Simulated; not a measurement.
Reactions of GaH$_{3}$Se, SMILES `[GaH2][SeH]`.

Calculated with an electronic-structure code (gas phase, PBE0-D4/def2-TZVP geometries, no zero-point term in ΔE). CCSD(T)/CBS adds triple-zeta CCSD(T) − MP2 to the extrapolated MP2 energy (def2 sets, frozen cores). This one scheme is used for every species, atoms too. DFT in def2-TZVPP. Open shells (•) are unrestricted, without spin–orbit coupling. Spin–orbit coupling would lower the free atoms: clearly for Ga, Se. For Br, Ga, Se outer-core shells are correlated without core-valence functions, so the limit isn't a true one: a few kJ/mol of doubt a bond, and 10 to 20 or more in all where bonds break to atoms. Scalar relativity is left out up to krypton. Each species was taken in one conformer, which may not be the lowest.

| reaction | ωB97M-V (kJ/mol) |
| --- | --- |
| `[GaH2][SeH]` + `ClBCl` → `ClB(Cl)[SeH]` + `[GaH3]` | 59 |
| `[GaH2][SeH]` + `O=CC[SiH3]` → `O=CC([SiH3])[SeH]` + `[GaH3]` | 161 |
| `[GaH2][SeH]` + `BN` → `B[NH][GaH2]` + H₂Se | 77 |
| `[GaH2][SeH]` + CH₃SH → `C[S][GaH2]` + H₂Se | 18 |
| `[GaH2][SeH]` + `[CH3][AlH][Br]` → `[CH3][Al]([GaH2])[Br]` + H₂Se | 93 |
| `[GaH2][SeH]` + `N[SiH]([SiH3])Cl` → `N[SiH]([SiH3])[SeH]` + `[Cl][GaH2]` | 31 |
| `[GaH2][SeH]` → `[GaH2]`• + `[SeH]`• | 349 |
| `[GaH2][SeH]` → Ga• + 3 H• + Se• | 1149 |
| `[GaH2][SeH]` + `O[SiH2]F` → `O[SiH](F)[SeH]` + `[GaH3]` | 48 |
| `[GaH2][SeH]` + `[CH3][AlH][O][SiH3]` → `[CH3][AlH][O][SiH2][GaH2]` + H₂Se | 113 |

Q: Give the CCSD(T)/CBS values in the same order. (An estimate is asked.)

A: the program gave: 61, 163, 74, 17, 92, 31, 375, 1176, 55, 115 kJ/mol.

Largest T1 diagnostic: 0.015, for `[GaH2]`•.

Wall times of runs on species here (2 to 13 atoms): PBE0-D4/def2-TZVPP single point (22 runs), 0.35 to 6 s each on 2 to 4 threads, plus one NVIDIA H100 GPU for one of the runs; PBE0-D4/def2-TZVP vibrational analysis (19 runs), 4.5 s to 3.9 min each on 2 to 4 threads, plus one NVIDIA H100 GPU for 2 of the runs. They ran on various AMD EPYC, Arm Neoverse and Intel Xeon processors (where recorded). Some hosts and some GPUs were shared, so the times are rough. The program was a development build.
